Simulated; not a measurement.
Reaction (ligand exchange at the Si–C bond): `N[C@@H](F)[Si@@H](F)Cl` + `[OH][GeH3]` → `F[SiH](Cl)[O][GeH3]` + `NCF`

Calculated with an electronic-structure code (gas phase, PBE0-D4/def2-TZVP geometries, no zero-point term in ΔE). CCSD(T)/CBS adds triple-zeta CCSD(T) − MP2 to the extrapolated MP2 energy (def2 sets, frozen cores). DFT in def2-TZVPP. For Ge outer-core shells are correlated without core-valence functions, which leaves a few kJ/mol of doubt a bond. Scalar relativity is left out up to krypton. Each species was taken in one conformer, which may not be the lowest.

```
             level  ΔE (kJ/mol)
         revPBE-D4       -139.3
         r2SCAN-D4       -157.1
      CAM-B3LYP-D4       -164.0
            r2SCAN       -157.3
RPA@PBE/def2-TZVPP       -160.6
      MP2/def2-SVP       -160.9
  CCSD(T)/def2-SVP       -158.0
     HF/def2-QZVPP       -190.3
```

Question: What does CCSD(T)/CBS give? (An estimate is asked.)

Answer: Computed: -162.6 kJ/mol. The listed levels differ from it by 23.3, 5.5, -1.4, 5.3, 2.0, 1.7, 4.6, -27.7 kJ/mol.

Largest T1 diagnostic among the species: 0.011.

At CCSD(T), def2-SVP lies +4.6 kJ/mol from the extrapolated value and def2-TZVPP −1.3 kJ/mol. From PBE to PBE0 (25 % exact exchange), in def2-TZVPP and without D4, ΔE moves by −10.3 kJ/mol. Leaving LDA and LC-ωPBE aside and taking each functional with its dispersion term where it has one, the values, not all of them listed here, spread over 34.0 kJ/mol, from BHLYP-D4 to revPBE-D4.

CCSD(T)/CBS has its own doubt, a few kJ/mol and more with outer-core shells, so smaller differences from it don't rank the levels.

Wall times of runs on species here (6 to 10 atoms): revPBE-D4/def2-TZVPP single point (4 runs), 0.35 to 2.3 s each; BHLYP-D4/def2-TZVPP single point (4 runs), 0.45 to 4 s each; PBE0-D4/def2-TZVP relaxation (4 runs), 2.2 to 34 s each; CCSD(T)/def2-TZVPP single point (4 runs), 2.5 s to 4.9 min each. They ran on 2 to 4 threads of Arm Neoverse V2 or Intel Xeon 6975P-C. The hosts were shared, so the times are rough. The program was a development build.
